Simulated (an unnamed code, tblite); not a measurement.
Cost and result up the ladder for cyclo-(Cl2SnNMe)2 (C2H6Cl4N2Sn2) (16 atoms). Charge 0, multiplicity 1. Geometry: r2SCAN-D4/def2-SVP.

```
atom   x (Å)   y (Å)   z (Å)
 Sn1  -1.180   0.940  -0.081
 Cl2  -1.989   1.717  -2.147
 Cl3  -2.568   1.936   1.519
  N4   0.829   1.077   0.273
  C5   1.741   2.194   0.128
 Sn6   1.166  -0.938   0.207
 Cl7   2.180  -1.866   2.102
 Cl8   2.391  -1.790  -1.610
  N9  -0.873  -1.070   0.132
 C10  -1.737  -2.195  -0.167
 H11   2.035   2.402  -0.918
 H12   1.292   3.114   0.540
 H13   2.663   2.016   0.708
 H14  -1.389  -3.098   0.362
 H15  -2.761  -2.001   0.196
 H16  -1.801  -2.439  -1.245
```

The unnamed code on 2 threads of AMD EPYC 7R13 on a shared host and a share (18 GiB) of an NVIDIA H100 80GB HBM3; xTB runs through tblite. Times are rough, summed over both states, and most runs start from the orbitals of an earlier one. PBE0-D4/def2-TZVP serves as the yardstick here, not as an exact answer. The other state is a doublet.

In the def2 sets Sn takes a core potential; there is no spin–orbit coupling. The xTB rows come from tblite. Single mean-field runs in def2-TZVP are fitted with def2-universal-jkfit.

Raw xTB energies of ions are shifted by several eV.

| level | functions | vertical IE (eV) | difference from PBE0-D4/def2-TZVP (eV) |
| --- | --- | --- | --- |
| LDA (SPW92)/def2-TZVP | 408 | 8.40 | -0.18 |
| GFN1-xTB | 82 | 13.25 | 4.68 |
| PBE0-D4/def2-TZVP (with forces) | 408 | 8.58 | 0.00 |
| PBE-D4/def2-TZVP (with forces) | 408 | 8.23 | -0.35 |
| GFN2-xTB | 76 | 13.04 | 4.46 |

Question: Estimate how long each takes.

Answer: LDA (SPW92)/def2-TZVP 13 s; PBE-D4/def2-TZVP (with forces) 15 s; PBE0-D4/def2-TZVP (with forces) 16 s. On shared hardware such times vary by a factor of up to 3.
